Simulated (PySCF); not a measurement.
An unknown gives this computed stick spectrum. The calculation used TDDFT CAM-B3LYP/def2-SVPD, vertical, gas phase, core orbitals frozen in the response (PySCF 2.14.0, density-fitted response routines). Geometries: GFN2-xTB, one conformer each.

```csv
state,E (eV),f
S1,6.93,0.503
S2,7.00,0.0087
S3,7.57,0.014
S4,8.15,0.0097
S5,8.32,0.019
S6,8.48,0.012
S7,8.58,0.0008
S8,8.67,0.0006
```

Task: Which candidate is it?
A. `COC(=O)[Si@H](F)[SiH2]C`
B. `C[SiH2][Si@H](F)C(F)=C(F)F`
C. `C[SiH2]/C(F)=C/C(F)(F)F`

Result: C. Its S1, at 6.93 eV, is the highest among the candidates; the nearest of the others has S1 at 5.76 eV. S1 is HOMO→LUMO (95%). Löwdin shares by element: HOMO carbon 65% or more, fluorine 12% or more (atoms not listed hold the other 22%); LUMO carbon 57% or more, silicon 10%, fluorine 7% or more (atoms not listed hold the other 27%). At the same level the other candidates give, for their lowest levels:
- `COC(=O)[Si@H](F)[SiH2]C`: 5.11 eV (f 0.010); 6.27 eV (f 0.011); 6.87 eV (f 0.019); 7.21 eV (f 0.107); 7.29 eV (f 0.007); T1 4.45 eV; HOMO -9.24, LUMO 0.17 eV
- `C[SiH2][Si@H](F)C(F)=C(F)F`: 5.76 eV (f 0.026); 6.40 eV (f 0.026); 6.62 eV (f 0.123); 7.24 eV (f 0.102); 7.31 eV (f 0.103); T1 4.18 eV; HOMO -9.15, LUMO -0.28 eV

Shape of the structure used: `[CH3:1][SiH2:2]/[C:3]([F:4])=[CH:5]/[C:6]([F:7])([F:8])[F:9]`: C1–Si2–C3–F4 64°, C3–C5–C6–F7 59°.
Triplets come from the Tamm–Dancoff approximation.

Time and hardware: 3 timed runs behind this (TDDFT CAM-B3LYP/def2-SVPD; inputs of 15 to 17 atoms) took 1.7 to 2.2 min of wall time each, on one thread of Arm Neoverse N1 or Arm Neoverse V1. The hosts were shared with other jobs, which can slow a run.
